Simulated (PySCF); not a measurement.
# Finite-field polarisability of O⁻ (oxygen, charge -1)

[He] 2s2 2p5, 2P determinant. Calculation: PySCF 2.14, in dyall-av2z; no relativity, point nucleus. Frozen: 1s2. Energy changes in a uniform field (μhartree):

| axis | F (au) | HF | MP2 | CCSD | CCSD(T) |
| --- | --- | --- | --- | --- | --- |
| x | 0.0056 | -101.525 | -115.720 | -114.741 | -117.274 |
| x | 0.0112 | -406.403 | -463.424 | -459.534 | -469.734 |
| y | 0.0041 | -101.290 | -122.690 | -122.980 | -129.665 |
| y | 0.0082 | -406.124 | -491.151 | -492.823 | -519.529 |

By symmetry the remaining axis equals y.

Question: Derive α along x at CCSD(T) from the two fields.

Answer: With ΔE = −αF²/2 − γF⁴/24, α = −(16 ΔE(F) − ΔE(2F))/(6F²) = 7.476 bohr³.

Question: And the mean polarisability at each level?

Answer: The components xx, yy, zz at CCSD(T) are 7.476, 15.42, 15.42, the third axis being equal by symmetry to one of the two computed. Means: HF 10.19, MP2 12.19, CCSD 12.19, CCSD(T) 12.77 bohr³.

The polarisability of an anion needs two sets of diffuse s and p functions; this basis lacks them, so these values show the method and not the converged property.

A double-zeta set is small for polarisabilities.
